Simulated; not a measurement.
Question: The mean radii <r> (bohr) of the occupied orbitals of an atom or ion are listed with their occupations. All-electron calculation, Dirac Kohn-Sham, PBE, spin-unpolarised, spherical densities, finite nucleus; Fermi nuclear charge, rms radius of each element as measured or else 0.836 A^(1/3) + 0.57 fm. Program: a radial shooting solver on a logarithmic mesh with Libxc functionals.

| orbital | occ. | <r> |
|---|---|---|
| 1s1/2 | 2 | 0.01366 |
| 2s1/2 | 2 | 0.05654 |
| 2p1/2 | 2 | 0.04576 |
| 2p3/2 | 4 | 0.05598 |
| 3s1/2 | 2 | 0.1471 |
| 3p1/2 | 2 | 0.1381 |
| 3p3/2 | 4 | 0.1564 |
| 3d3/2 | 4 | 0.1349 |
| 3d5/2 | 6 | 0.1403 |
| 4s1/2 | 2 | 0.3186 |
| 4p1/2 | 2 | 0.3165 |
| 4p3/2 | 4 | 0.3520 |
| 4d3/2 | 4 | 0.3475 |
| 4d5/2 | 6 | 0.3580 |
| 4f5/2 | 6 | 0.3434 |
| 4f7/2 | 8 | 0.3484 |
| 5s1/2 | 2 | 0.6301 |
| 5p1/2 | 1.66667 | 0.6458 |
| 5p3/2 | 3.33333 | 0.7019 |

Name the element and its charge. Open shells, if any, are shared by 2j + 1.

Answer: Z = 92, uranium, charge +25: U25+ in [Kr] 4d10 4f14 5s2 5p5. The 1s radius gives Z: for a bare nucleus <r> = (2 gamma + 1)/(2Z) with gamma = sqrt(1 - (Z/c)^2), 0.01349 bohr for Z = 92, and screening makes it slightly larger (0.01366 here). The occupations add up to 67, and the charge is Z minus that.

Run time: the run behind this needed 3.5 s of wall time on one thread (processor not recorded).
